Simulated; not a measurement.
Species: Sm2+. Configuration: [Xe] 4f6. Calculated with a radial shooting solver on a logarithmic mesh with Libxc functionals: Dirac Kohn-Sham, PBE, spin-unpolarised, spherical densities, point nucleus; open shells are shared between the two j in proportion to 2j + 1.

Normalised radial functions P(r) = r R(r) (large component), r in bohr:

r	4d3/2	5s1/2
0.003284	0.0003	0.0974
0.003762	0.0004	0.1062
0.004345	0.0006	0.1157
0.004978	0.0008	0.1246
0.005749	0.0011	0.1337
0.006587	0.0016	0.1414
0.007607	0.0024	0.1482
0.008715	0.0034	0.1527
0.01006	0.0049	0.1546
0.01153	0.0069	0.1528
0.01332	0.0100	0.1462
0.01526	0.0140	0.1343
0.01748	0.0198	0.1162
0.02019	0.0282	0.0892
0.02313	0.0393	0.0561
0.02671	0.0553	0.0130
0.0306	0.0759	-0.0342
0.03534	0.1048	-0.0887
0.04049	0.1406	-0.1408
0.04676	0.1892	-0.1912
0.05357	0.2465	-0.2277
0.06187	0.3199	-0.2465
0.07088	0.4005	-0.2382
0.08186	0.4948	-0.1959
0.09379	0.5867	-0.1223
0.1083	0.6771	-0.0134
0.1241	0.7433	0.1070
0.1433	0.7758	0.2321
0.1642	0.7536	0.3224
0.1896	0.6569	0.3600
0.2172	0.4862	0.3203
0.2509	0.2221	0.1924
0.2874	-0.0918	0.0054
0.3293	-0.4395	-0.2097
0.3803	-0.8006	-0.4116
0.4357	-1.0886	-0.5213
0.5032	-1.2923	-0.5052
0.5765	-1.3635	-0.3519
0.6658	-1.3094	-0.0693
0.7628	-1.1583	0.2572
0.881	-0.9336	0.5922
1.009	-0.7024	0.8369
1.166	-0.4761	0.9775
1.335	-0.3022	0.9879
1.542	-0.1688	0.8877
1.767	-0.0878	0.7246
2.041	-0.0388	0.5258
2.338	-0.0157	0.3507
2.7	-0.0052	0.2040
3.093	-0.0015	0.1090
3.573	-0.0003	0.0491
4.093	-0.0001	0.0200
4.727	0.0000	0.0064
5.416	0.0000	0.0018

4d3/2: eigenvalue -144.67 eV, 1 radial node at r = 0.277 bohr, <r> = 0.665 bohr, 90 % of the charge inside 1.00 bohr. 5s1/2: eigenvalue -56.568 eV, 4 radial nodes at r = 0.0278, 0.110, 0.288, 0.686 bohr, <r> = 1.41 bohr, 90 % of the charge inside 2.03 bohr.

Run time: the calculation behind this needed 0.18 s (wall time) on one thread (processor not recorded).
